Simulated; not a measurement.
Program: an electronic-structure code. Geometries: PBE0-D4/def2-TZVP. ΔE: electronic, gas phase. CCSD(T)/CBS is the MP2 limit (def2-TZVPP, def2-QZVPP) plus CCSD(T) − MP2 in def2-TZVPP, frozen cores. This one scheme is used for every species. Functionals use def2-TZVPP. B3LYP here is the variant with VWN-RPA as its local correlation; programs differ in this. Each species was taken in one conformer, which may not be the lowest.

Consider the cleavage of the Si–Si bond: `C[SiH](O)[SiH2]O` + `N[Si](O)(O)O` → `O[SiH2]N[Si](O)(O)O` + `C[SiH2]O`.

| level | ΔE (kJ/mol) | difference from CCSD(T)/CBS |
| --- | --- | --- |
| r2SCAN-D4 | -89.8 | 5.7 |
| PBE0-D4 | -81.0 | 14.5 |
| B3LYP-D4 | -91.3 | 4.2 |
| PBE | -71.4 | 24.1 |
| r2SCAN | -89.1 | 6.4 |
| B3LYP | -88.4 | 7.1 |
| SCS-MP2/def2-TZVPP | -104.3 | -8.8 |
| CCSD/def2-TZVPP | -98.3 | -2.8 |
| CCSD(T)/def2-TZVPP | -97.3 | -1.8 |
| HF/def2-QZVPP | -109.2 | -13.7 |
| CCSD(T)/CBS | -95.5 | 0 |

Largest T1 diagnostic among the species: 0.012.

In def2-TZVPP, CCSD(T) changes the Hartree–Fock value by +10.6 kJ/mol (the triples alone add +1.0 kJ/mol) and MP2 changes it by +3.8 kJ/mol. From PBE to PBE0 (25 % exact exchange), in def2-TZVPP and without D4, ΔE moves by −7.9 kJ/mol.

CCSD(T)/CBS has its own doubt, a few kJ/mol and more with outer-core shells, so smaller differences from it don't rank the levels.

Wall-clock times of runs on species here (9 to 14 atoms): PBE0-D4/def2-TZVPP single point (4 runs), 0.95 to 10 s each on 2 to 4 threads, plus one NVIDIA H100 GPU for one of the runs; PBE0-D4/def2-TZVP vibrational analysis (2 runs), 44 s to 2.1 min each on 2 to 4 threads. They ran on various AMD EPYC and Arm Neoverse processors (where recorded). Some hosts and some GPUs were shared, so the times are rough. The program was a development build.
